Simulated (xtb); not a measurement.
xtb input (GFN2-xTB):

```bash
xtb mol.xyz --gfn 2 --ohess tight --chrg 0 --uhf 1
```
mol.xyz:
```
15

C     -0.36258317     1.31347650    -0.42850808
C     -0.27542245    -0.16957963    -0.30253789
C     -1.53201378    -0.81285099     0.16356733
C      0.89232590    -0.58977168     0.61195263
N      2.18527380    -0.19679511     0.11800459
H      0.52677469     1.73864893    -0.86488643
H     -0.52324154     1.82769909     0.51190281
H     -1.22314161     1.57085988    -1.10589603
H     -0.01836644    -0.66903854    -1.27278112
H     -1.54853089    -1.85332463     0.28038466
H     -2.37839088    -0.52024528    -0.50600809
H     -1.84099323    -0.35928016     1.21527610
H      0.68636391    -0.19836255     1.60512295
H      2.37412934    -0.57425961    -0.71788526
H      2.93828527    -0.52156575     0.78923236
```

End of the output:

```
optimized geometry written to: xtbopt.xyz

           -------------------------------------------------
          | TOTAL ENERGY              -16.506925197155 Eh   |
          | TOTAL ENTHALPY            -16.365803530566 Eh   |
          | TOTAL FREE ENERGY         -16.404114979964 Eh   |
          | GRADIENT NORM               0.000142959484 Eh/α |
          | HOMO-LUMO GAP               8.241175852764 eV   |
           -------------------------------------------------

------------------------------------------------------------------------
------------------------------------------------------------------------
 total:
 SCF:
 ANC optimizer:
 analytical hessian:
```
